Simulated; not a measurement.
Gas-phase electronic energies from the program, PBE0-D4/def2-TZVP geometries. CBS: MP2 limit from def2 TZ/QZ plus the TZ coupled-cluster correction, frozen cores. This one scheme is used for every species. DFT in def2-TZVPP. def2 core potentials past Kr. For Sb outer-core shells are correlated without core-valence functions, which leaves a few kJ/mol of doubt a bond. Each species was taken in one conformer, which may not be the lowest.

Consider the formal exchange of groups at the Sb–N bond: `[CH3][SbH][NH2]` + CH₃OH → `[CH3][SbH][CH2]O` + NH₃.

`[CH3][SbH][NH2]`:

Cartesian coordinates in Å:
```
C -0.820 -1.115 0.356
Sb -0.226 0.903 0.797
N 0.522 1.238 -1.068
H -1.706 -1.085 -0.278
H -1.056 -1.642 1.282
H -0.017 -1.635 -0.164
H 1.227 0.388 1.573
H 1.373 0.728 -1.267
H 0.704 2.220 -1.230
```

CH₃OH:

Z-matrix (Å, degrees):
```
C
O 1 1.409
H 1 1.097 2 112.4
H 1 1.090 2 107.0 3 -118.5
H 1 1.097 2 112.4 3 123.0
H 2 0.959 1 108.5 3 -61.6
```

`[CH3][SbH][CH2]O`:

Z-matrix (Å, degrees):
```
C
Sb 1 2.164
H 1 1.091 2 111.1
H 1 1.091 2 109.0 3 121.5
H 1 1.090 2 109.4 3 -120.5
C 2 2.196 1 92.2 3 -44.0
H 2 1.717 1 93.6 3 49.8
O 6 1.409 2 111.0 1 -60.6
H 6 1.090 2 108.7 1 -178.1
H 6 1.095 2 109.3 1 63.8
H 8 0.960 6 108.5 2 69.6
```

NH₃:

Cartesian coordinates in Å:
```
N 0.011 -0.109 -0.260
H 0.914 0.236 0.042
H -0.637 0.667 -0.206
H -0.288 -0.794 0.424
```

```tsv
species	PBE energy (Eh)
`[CH3][SbH][NH2]`	-336.62248
CH₃OH	-115.63194
`[CH3][SbH][CH2]O`	-395.73907
NH₃	-56.51059
```

Task: Work out ΔE.

Result: ΔE = (-395.73907) + (-56.51059) − (-336.62248) − (-115.63194) = 0.00476 Eh = +3.0 kcal/mol. CCSD(T)/CBS gives +3.3 kcal/mol.

Largest T1 diagnostic among the species: 0.013.

In def2-TZVPP, CCSD(T) changes the Hartree–Fock value by −4.5 kcal/mol (the triples alone add −0.6 kcal/mol) and MP2 changes it by −4.6 kcal/mol. The D4 term adds −1.2 kcal/mol with B3LYP and −0.7 kcal/mol with PBE0; it sums over pairs of atoms, weighted by their polarisabilities, and B3LYP, whose exchange is more repulsive, gets the larger term.

B3LYP here is the variant with VWN-RPA as its local correlation; programs differ in this.

Wall times of runs on species here (4 to 11 atoms): PBE0-D4/def2-TZVPP single point (4 runs), 0.46 to 3.2 s each on 2 to 4 threads; PBE0-D4/def2-TZVP relaxation (4 runs), 2.4 to 37 s each on 2 to 4 threads; PBE0-D4/def2-TZVP vibrational analysis (3 runs), 7.5 s to 2.1 min each on 2 threads; CCSD(T)/def2-TZVPP single point (4 runs), 1.6 s to 3.4 min each on 2 to 4 threads. They ran on AMD EPYC 7R13 or Arm Neoverse V1 (where recorded). Some hosts were shared, and the program was a development build.
